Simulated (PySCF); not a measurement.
Isomers of C4H6N2O, one GFN2-xTB conformer each. Single-point energies are computed at PBE0/pcSseg-1 (PySCF, gas phase, no added dispersion term), electronic only.

Problem. Rank them by PBE0/pcSseg-1 energy, lowest first (kcal/mol).
A. `[CH3:1][CH2:2][c:3]1[n:4][n:5][cH:6][o:7]1` with C1–C2–C3–N4 93°
B. `[H]/[N:4]=[CH:3]\[C:2](=[CH2:1])[NH:5][CH:6]=[O:7]` with C1–C2–C3–N4 180°, C1–C2–N5–C6 0°, C2–N5–C6–O7 0°
C. `[CH3:1][CH2:2][c:3]1[n:4][cH:5][n:6][o:7]1` with C1–C2–C3–N4 -93°
D. `[CH2:1]=[CH:2]/[N:3]=[CH:4]\[C:5]([NH2:6])=[O:7]` with C1–C2–N3–C4 -73°, N3–C4–C5–N6 12°, C4–C5–N6–H -179° and 1°

Solution. A (0.0), B (3.0), C (5.0), D (5.3).

As drawn, the lowest has an aromatic ring and an N–N linkage, which the highest lacks; the highest has a C=O bond, a C=N bond and an N–H bond, which the lowest lacks. Neighbours under 2.5 kcal/mol apart ([H]/N=C\C(=C)NC=O and CCc1ncno1; CCc1ncno1 and C=C/N=C\C(N)=O) can change places with a better method, another conformer or zero-point energy. GFN2-xTB itself gives, in the same order: 0.0, 32.4, 10.5, 31.0. Both levels put the same isomer lowest; measured from each level's own lowest isomer, the values differ by up to 29.4 kcal/mol ([H]/N=C\C(=C)NC=O: 32.4 against 3.0).

Problem. Which frontier levels, dipoles and rotational constants go with these structures?

Solution. 
```tsv
SMILES	HOMO (eV, PBE0/pcSseg-1)	LUMO (eV)	dipole (D)	A, B, C (MHz)
CCc1nnco1	-7.90	-0.37	3.56	7176, 2025, 1789
[H]/N=C\C(=C)NC=O	-7.30	-1.58	1.56	6161, 1749, 1363
CCc1ncno1	-8.29	-0.65	2.09	7167, 2025, 1790
C=C/N=C\C(N)=O	-6.92	-1.94	3.37	5957, 1831, 1474
```

Time and hardware: 4 timed runs behind this (PBE0/pcSseg-1 NMR shielding; inputs of 13 atoms) took 16 to 30 s of wall time each, on one thread of Arm Neoverse N1 or Arm Neoverse V1 (where recorded). Some hosts were shared, so the times are rough.
